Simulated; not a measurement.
**Ligand exchange: CBrCl2F + GeH(CH3)3 → C2H3Cl2F + GeH(CH3)2Br**

Species: CBrCl2F (bromodichlorofluoromethane) `FC(Cl)(Cl)Br`, singlet; GeH(CH3)3, singlet; C2H3Cl2F (1,1-dichloro-1-fluoroethane) `CC(F)(Cl)Cl`, singlet; GeH(CH3)2Br, singlet. The partners trade Br for CH3: C–Br and Ge–CH3 bonds give way to C–CH3 and Ge–Br.

Shapes, held fixed at every level: PBE0-D4/def2-TZVP. Programs: an electronic-structure code. Electronic energies: no zero-point or thermal term.

**Question.** Estimate ΔE of this reaction.

**Answer.** The highest level, CCSD(T)/def2-TZVPP, gives ΔE = -175.7 kJ/mol; the levels span -212.6 to -164.7. The column of differences is taken from that level and isn't an error. No measured value is set beside it here. Relativity is left out for Br, Ge. Outer-core shells of Br, Ge are correlated, in sets that cover them unevenly.

| level | kind | ΔE (kJ/mol) | less CCSD(T)/def2-TZVPP |
| --- | --- | --- | --- |
| HF/def2-TZVPP | Hartree–Fock | -212.6 | -36.9 |
| PBE-D4/def2-TZVPP | GGA | -164.7 | +11.0 |
| r2SCAN-D4/def2-TZVPP | meta-GGA | -177.6 | -1.9 |
| wB97M-V/def2-TZVPP | range-separated hybrid | -178.7 | -3.0 |
| wB97X-V/def2-TZVPP | range-separated hybrid | -180.4 | -4.7 |
| CCSD/def2-TZVPP | coupled cluster or CI | -180.7 | -5.0 |
| CCSD(T)/def2-TZVPP | coupled cluster or CI | -175.7 | 0.0 |

Time and hardware: 23 timed runs behind this (inputs of 5 to 14 atoms) took 0.7 s to 2.8 min of wall time each (median 6.5 s), on 2 to 4 threads of various AMD EPYC and Intel Xeon processors (where recorded), plus one NVIDIA H100 GPU for one of the runs. Some hosts and some GPUs were shared, so the times are rough. The program was a development build.
